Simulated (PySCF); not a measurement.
Compound: C₂H₈ClGaO.
Bonds: C1–O2, O2–C3, O2–Ga4, Ga4–Cl5. Hydrogens: H6, H7, H8 on C1; H9, H10, H11 on C3; H12, H13 on Ga4.

Level of theory: PBE0-D3(BJ)/def2-SVP geometry optimisation, gas phase (PySCF 2.14.0).

(1) What internal coordinates does the optimisation give?

Results:

(1) 
```csv
bond,length (bohr),order
"C1–O2, O2–C3",2.686,single
O2–Ga4,3.982,single
Ga4–Cl5,4.172,single
C1–H6 and 5 like bonds,2.078,single
"Ga4–H12, Ga4–H13",2.958,single
```

Bonds in one row agree within 0.02 bohr and their mean is given. Orders are formal, as drawn. A selection of angles:
```csv
angle,degrees
O2–C1–H6,109.5
O2–C1–H8,107.3
H6–C1–H7,110.4
C1–O2–C3,113.4
C1–O2–Ga4,114.2
H9–C3–H11,110.6
O2–Ga4–Cl5,93.4
O2–Ga4–H12,99.2
Cl5–Ga4–H12,113.3
H12–Ga4–H13,128.5
```

Torsions: C1–O2–Ga4–Cl5 70° (synclinal). The mirror-image conformer, all signs reversed, is as good.

O2 (oxygen bonded to 2 C and Ga) is pyramidal (angles 114.4°, 114.2° and 113.4°, sum 342.0°, 0.40 Å off the plane of its three neighbours). Ga4 (gallium bonded to Cl, O and 2 H) has angles from 93.4° to 128.5°. Of the pairs four or more bonds apart, H6···H9 is among the closest relative to their van der Waals radii: 2.37 Å, 99 % of the sum of Bondi's values.

Point group: near Cs, missed by 0.16 Å at most; the miss may be what the optimiser left on a soft mode. No PBE0-D3(BJ)/def2-SVP frequencies stand behind this structure, so it isn't proved a minimum. The numbers are those of one conformer.

Cost: the PBE0-D3(BJ)/def2-SVP geometry optimisation behind this (13 atoms in its input) took 2.9 min on one thread of Intel Xeon Platinum 8259CL, with a peak memory of 0.58 GiB. The host was shared with other jobs, which can slow a run.
